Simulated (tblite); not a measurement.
Compound: C₂H₁₅NOSi₄.
Numbering: `[CH3:1][SiH2:2][Si@H:3]([O:4][SiH3:5])[N:6]([CH3:7])[SiH3:8]` (hydrogens: H9, H10, H11 on C1; H12, H13 on Si2; H14 on Si3; H15, H16, H17 on Si5; H18, H19, H20 on C7; H21, H22, H23 on Si8)

Structure optimised with GFN2-xTB, isolated species.

Task: List the bond lengths, angles and torsions at this level.

Result: 
```tsv
bond	length (Å)
C1–Si2	1.902
Si2–Si3	2.296
Si3–O4	1.631
O4–Si5	1.616
Si3–N6	1.745
N6–C7	1.449
N6–Si8	1.730
C1–H9, C1–H10, C1–H11	1.086
Si2–H12	1.477
Si2–H13	1.477
Si3–H14	1.467
Si5–H15, Si5–H16, Si5–H17	1.463
C7–H18, C7–H19, C7–H20	1.091
Si8–H21	1.470
Si8–H22, Si8–H23	1.465
```

Bonds in one row agree within 0.01 Å and their mean is given. A selection of angles:
```tsv
angle	degrees
Si2–C1–H9	111.0
H9–C1–H10	107.8
C1–Si2–Si3	111.6
C1–Si2–H12	107.0
C1–Si2–H13	107.4
Si3–Si2–H12	111.4
Si3–Si2–H13	115.0
H12–Si2–H13	103.9
Si2–Si3–O4	108.4
Si2–Si3–N6	111.7
Si2–Si3–H14	119.3
O4–Si3–N6	110.5
O4–Si3–H14	101.3
N6–Si3–H14	105.2
Si3–O4–Si5	153.5
O4–Si5–H15	106.4
O4–Si5–H17	109.5
H15–Si5–H16	112.4
Si3–N6–C7	119.2
Si3–N6–Si8	123.3
C7–N6–Si8	115.1
N6–C7–H18	110.3
N6–C7–H20	111.8
H18–C7–H19	108.5
N6–Si8–H21	112.3
N6–Si8–H22	107.1
N6–Si8–H23	106.3
H21–Si8–H22	111.0
H21–Si8–H23	108.4
```

Dihedral angles: C1–Si2–Si3–O4 161° (antiperiplanar); Si2–Si3–O4–Si5 -68° (synclinal); Si2–Si3–N6–C7 -144° (anticlinal).

Si2 (SiH2 silicon) is distorted tetrahedral (angles from 103.9° to 115.0°). Si3 (oxygen-bound silicon) is distorted tetrahedral (angles from 101.3° to 119.3°). Si5 (oxygen-bound silicon) is distorted tetrahedral (angles from 105.0° to 112.4°). Of the pairs four or more bonds apart, Si2···H22 is among the closest relative to their van der Waals radii: 3.21 Å, 97 % of the sum of Bondi's values. N6 (nitrogen bridging silicon atoms) is almost planar (angles 123.3°, 119.2° and 115.1°, sum 357.6°, 0.15 Å off the plane of its three neighbours). Si8 (SiH3 silicon) is tetrahedral (angles from 106.3° to 112.3°).

Point group: C1 (no symmetry element, even within 0.4 Å). Its lowest GFN2-xTB frequency is 13i cm⁻¹, too small to tell a flat minimum from a shallow saddle. The numbers are those of one conformer. 3 starts were optimised and ended at 0.00, 0.10 and 0.48 kcal/mol (GFN2-xTB); the lowest of these is shown.

On an Arm Neoverse V1 with one thread, no GPU, on a shared host, this took 2.1 s of wall time. This is the geometry optimisation.

All values are computed, not measured.
